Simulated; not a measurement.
Th IV, 87 electrons, occupied as [Xe] 4f14 5d10 5f3 6p6 (not the ground configuration). All-electron calculation, Dirac Kohn-Sham, PBEsol, spin-unpolarised, spherical densities, finite nucleus; open shells fill j = l - 1/2 first; Fermi nuclear charge, rms radius 5.7848 fm. Program: a radial shooting solver on a logarithmic mesh with Libxc functionals.

Normalised radial functions P(r) = r R(r) (large component), r in bohr:

r	5p1/2	5d5/2	6p1/2
0.001815	0.0394	0.0001	0.0163
0.002441	0.0531	0.0002	0.0219
0.003281	0.0724	0.0004	0.0299
0.004377	0.0984	0.0009	0.0406
0.005884	0.1350	0.0019	0.0558
0.007911	0.1840	0.0043	0.0760
0.01064	0.2456	0.0095	0.1014
0.0143	0.3154	0.0204	0.1302
0.01923	0.3786	0.0420	0.1562
0.02585	0.4043	0.0824	0.1666
0.03475	0.3449	0.1514	0.1417
0.04672	0.1538	0.2538	0.0623
0.06282	-0.1637	0.3741	-0.0690
0.08446	-0.4799	0.4545	-0.1986
0.1136	-0.5360	0.3910	-0.2182
0.1514	-0.1462	0.1075	-0.0520
0.2036	0.5206	-0.3441	0.2223
0.2738	0.7993	-0.6476	0.3152
0.3681	0.1966	-0.4428	0.0277
0.4948	-0.8620	0.2634	-0.3946
0.6653	-1.4057	0.9801	-0.4288
0.8945	-1.0936	1.1848	0.0863
1.203	-0.4853	0.8602	0.7016
1.617	-0.1213	0.4046	0.9052
2.174	-0.0155	0.1198	0.6574
2.923	-0.0008	0.0201	0.2893
3.929	0.0000	0.0016	0.0731
5.283	0.0000	0.0001	0.0093

5p1/2: eigenvalue -241.59 eV, 3 radial nodes at r = 0.0545, 0.162, 0.390 bohr, <r> = 0.730 bohr, 90 % of the charge inside 1.04 bohr. 5d5/2: eigenvalue -105.21 eV, 2 radial nodes at r = 0.163, 0.449 bohr, <r> = 0.948 bohr, 90 % of the charge inside 1.39 bohr. 6p1/2: eigenvalue -48.920 eV, 4 radial nodes at r = 0.0543, 0.160, 0.375, 0.861 bohr, <r> = 1.73 bohr, 90 % of the charge inside 2.47 bohr.

Time and hardware: the calculation behind this needed 0.26 s of wall time on one thread (processor not recorded).
